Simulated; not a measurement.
Reactions of C₂H₃F₂In, SMILES `C=[CH][In]([F])[F]`.

Gas-phase electronic energies from the program, PBE0-D4/def2-TZVP geometries. CBS: MP2 limit from def2 TZ/QZ plus the TZ coupled-cluster correction, frozen cores. This one scheme is used for every species, atoms too. DFT in def2-TZVPP. B3LYP here is the variant with VWN-RPA as its local correlation; programs differ in this. Open shells (•) are unrestricted, without spin–orbit coupling. Spin–orbit coupling would lower the free atoms: a little for C, F; strongly for In. def2 core potentials past Kr. For In, Sn outer-core shells are correlated without core-valence functions, so the limit isn't a true one: a few kJ/mol of doubt a bond, and 10 to 20 or more in all where bonds break to atoms. One conformer a species, not always the lowest.

| reaction | B3LYP-D4 (kJ/mol) | MP2/CBS(def2) (kJ/mol) | ωB97X-V (kJ/mol) | CCSD(T)/CBS(def2) (kJ/mol) |
| --- | --- | --- | --- | --- |
| `C=[CH][In]([F])[F]` + `[SiH3]OBCl` → `[F][In]([F])[O][SiH3]` + `C=CBCl` | 93 | 87 | 89 | 87 |
| `C=[CH][In]([F])[F]` + H₂S → `[F][In]([F])[SH]` + `C=C` | -88 | -86 | -86 | -86 |
| `C=[CH][In]([F])[F]` → 2 C• + 2 F• + 3 H• + In• | 2934 | 3061 | 2966 | 2976 |
| `C=[CH][In]([F])[F]` + HCl → `[F][In]([F])[Cl]` + `C=C` | -98 | -94 | -100 | -96 |
| `C=[CH][In]([F])[F]` + `FCS` → `[F][InH][F]` + `C=CC(F)S` | 5 | 12 | 2 | 9 |
| `C=[CH][In]([F])[F]` + `C#[C][SnH]([CH3])[F]` → `C#[C][In]([F])[F]` + `C=[CH][SnH]([CH3])[F]` | 12 | 10 | 8 | 9 |
| `C=[CH][In]([F])[F]` + CH₄ → `[CH3][In]([F])[F]` + `C=C` | 2 | 2 | 2 | 2 |
| `C=[CH][In]([F])[F]` + HCl → `C=[CH][In]([F])[Cl]` + H–F | -55 | -65 | -53 | -61 |
| `C=[CH][In]([F])[F]` + `BC(F)[SiH3]` → `C=[CH][InH][F]` + `BC(F)[SiH2]F` | -75 | -76 | -74 | -75 |
| `C=[CH][In]([F])[F]` + H₂ → `C=[CH][InH][F]` + H–F | 39 | 39 | 39 | 36 |

Largest T1 diagnostic: 0.017, for `[F][InH][F]`.

Wall times of runs on species here (2 to 12 atoms): PBE0-D4/def2-TZVPP single point (23 runs), 0.05 to 7 s each; wB97X-V/def2-TZVPP single point (23 runs), 0.15 to 11 s each; PBE0-D4/def2-TZVP relaxation (23 runs), 0.15 to 64 s each; PBE0-D4/def2-TZVP vibrational analysis (22 runs), 0.15 s to 4.8 min each. They ran on 2 to 4 threads of various AMD EPYC, Arm Neoverse and Intel Xeon processors (where recorded). Some hosts were shared, so the times are rough. The program was a development build.
